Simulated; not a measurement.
# C2H4AlI: structure from calculated spectroscopic constants

These gas-phase data were calculated for one isomer of C2H4AlI at r2SCAN-D4/def2-SVP (harmonic, unscaled wavenumbers; equilibrium rotational constants with average atomic masses):

```
rotational constants            : 18.26, 0.964, 0.9157 GHz
all wavenumbers above 1500 cm⁻¹ : 3182, 3127, 3090, 1955, 1626
```

Candidates:

(1) `C=[CH][AlH][I]`, a singlet
(2) `[I][Al]1[CH2][CH2]1`, a singlet

Question: Which candidate do the data belong to?

Answer: Candidate (1). The band at 1955 cm⁻¹ lies where the Al–H stretch is expected; (2) has no mode between 1700 and 2050 cm⁻¹.

The same quantities for all candidates:

|  | rotational constants (GHz) | wavenumbers above 1500 cm⁻¹ | E above the lowest, r2SCAN-D4/def2-SVP (kcal/mol) |
| --- | --- | --- | --- |
| (1) | 18.26, 0.964, 0.9157 | 3182, 3127, 3090, 1955, 1626 | 0.0 |
| (2) | 20.05, 1.045, 1.006 | 3164, 3148, 3080, 3075 | 19.4 |

Harmonic stretches to hydrogen usually lie a few per cent above observed fundamentals. Each candidate is one conformer. Atoms past krypton carry core potentials. Programs: an electronic-structure code.

Timing: 4 timed runs behind this (inputs of 8 atoms) took 47 s to 5.3 min of wall time each, on one thread of AMD EPYC (Zen 3). Launch command: `dft run input.yaml --threads 1 --pin off --max-ram 2610MiB --events-out events.jsonl --progress --plain --runs-dir runs`. The hosts were shared, and the program was a development build.
